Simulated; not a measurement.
The first iterations of a band of ClH3OSi + FH (8 atoms, charge 0, multiplicity 1).

Level of theory: RKS revPBE-D4/6-31G*.

- movable images: 5
- climbing image: yes
- spring: 5.0 eV/Å²
- optimiser: quadratic models (default)
- start path: through a guess of the saddle point
- force threshold: 0.05 eV/Å
- iteration limit: 60
- end points: relaxed

First end point:

```xyz
8
Properties=species:S:1:pos:R:3
Si -0.137 0.406 -0.152
H 0.220 0.731 1.271
Cl 1.664 0.543 -1.201
H -1.083 1.403 -0.730
O -0.870 -1.078 -0.306
H -0.349 -1.798 0.119
F 0.863 -2.454 1.384
H 0.498 -2.081 2.173
```

Last end point:

```xyz
8
Properties=species:S:1:pos:R:3
Si 0.423 -0.242 -0.400
H -0.700 -0.440 3.099
Cl 1.360 0.015 -2.232
H 0.034 1.070 0.167
O -0.956 -1.141 -0.566
H -0.870 -1.974 -1.067
F 1.505 -0.969 0.564
H 0.010 -0.646 2.991
```

| iteration | highest image above the first end (eV) | largest band force component (eV/Å) |
| --- | --- | --- |
| 1 | 4.157 | 31.084 |
| 2 | 2.267 | 3.222 |
| 3 | 1.121 | 7.122 |
| 4 | 0.646 | 0.972 |
| 5 | 0.582 | 0.531 |
| 6 | 0.553 | 0.803 |

Question: Does the band converge within its limit, and where does its top end?

Answer: The run converged. It ended after 18 iterations with the highest image 1.091 eV above the first end. Neighbouring images differ by up to 1.8 eV, so the band resolves the path poorly. A vibrational analysis at the climbing image gives one clearly imaginary mode, 967i cm⁻¹: a first-order saddle point. The orbitals stay closed-shell, which can raise the energy where a bond breaks towards radicals; this wasn't checked here.

Time of the run: 3 min on 1 thread of Arm Neoverse V2, on a shared host, peak memory 0.14 GiB.
